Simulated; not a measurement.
Computed with an electronic-structure code on PBE0-D4/def2-TZVP structures; ΔE is electronic, products minus reactants. CBS: MP2 limit from def2 TZ/QZ plus the TZ coupled-cluster correction, frozen cores. DFT in def2-TZVPP. B3LYP here is the variant with VWN-RPA as its local correlation; programs differ in this. Each species was taken in one conformer, which may not be the lowest.

Consider the cleavage of the Si–B bond: `CN([SiH3])B[SiH3]` + `OCS[SiH3]` → `[SiH3]OCS[SiH3]` + `BN(C)[SiH3]`.

```tsv
level	ΔE (kJ/mol)	difference from CCSD(T)/CBS
PBE-D4	-78.4	24.5
B3LYP-D4	-104.8	-1.9
ωB97X-V	-102.5	0.4
B2PLYP	-109.8	-6.9
PBE	-79.1	23.8
r2SCAN	-95.9	7.0
PBE0	-87.2	15.7
B3LYP	-106.1	-3.2
SCS-MP2/def2-TZVPP	-115.8	-12.9
CCSD/def2-TZVPP	-107.2	-4.3
CCSD(T)/def2-TZVPP	-103.0	-0.1
HF/def2-QZVPP	-133.8	-30.9
MP2/def2-QZVPP	-112.2	-9.3
HF/CBS(def2)	-134.1	-31.2
MP2/CBS(def2)	-111.5	-8.6
CCSD/CBS(def2)	-107.1	-4.2
CCSD(T)/CBS	-102.9	0
```

Largest T1 diagnostic among the species: 0.013.

In def2-TZVPP, CCSD(T) changes the Hartree–Fock value by +28.9 kJ/mol (the triples alone add +4.2 kJ/mol) and MP2 changes it by +20.3 kJ/mol. From PBE to PBE0 (25 % exact exchange), in def2-TZVPP and without D4, ΔE moves by −8.1 kJ/mol.

CCSD(T)/CBS has its own doubt, a few kJ/mol and more with outer-core shells, so smaller differences from it don't rank the levels.

Wall times of runs on species here (10 to 15 atoms): PBE-D4/def2-TZVPP single point (4 runs), 1.4 to 4.5 s each; B3LYP-D4/def2-TZVPP single point (4 runs), 2.6 to 8 s each; PBE0-D4/def2-TZVP relaxation (4 runs), 13 to 80 s each; CCSD(T)/def2-TZVPP single point (4 runs), 2.1 to 11 min each. They ran on 2 to 4 threads of AMD EPYC 9R45 or Arm Neoverse V1 (where recorded). Some hosts were shared with other jobs. The program was a development build.
